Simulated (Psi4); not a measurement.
The aim was a calculation of Cl3Si (SMILES Cl[Si](Cl)Cl), doublet, at a GFN2-xTB geometry with B3LYP/STO-3G (Psi4).

Psi4 was given this input:
```
memory 2 GB

molecule mol {
0 2
Si    0.305349    0.301083    0.303222
Cl   -0.851349   -0.875891    1.477321
Cl    1.471334   -0.855542   -0.881862
Cl   -0.871449    1.483482   -0.845170

set {
  basis sto-3g
  reference uks
}

energy('b3lyp')
print_variables()
```

The log (banner, timings and long lists left out):

```
Traceback (most recent call last):
  File "psi4", line 375, in <module>

  File "<string>", line 15
SyntaxError: '{' was never closed

!--------------------------------!
!                                !
!  '{' was never closed          !
!                                !
!--------------------------------!
```

Problem. What went wrong, and how is it mended?

Solution. The molecule block isn't closed. The program stops before any SCF cycle: `SyntaxError: '{' was never closed`. Mend: close it with }.
```diff
+}
```
The mended run converges to -1651.77748 Eh.
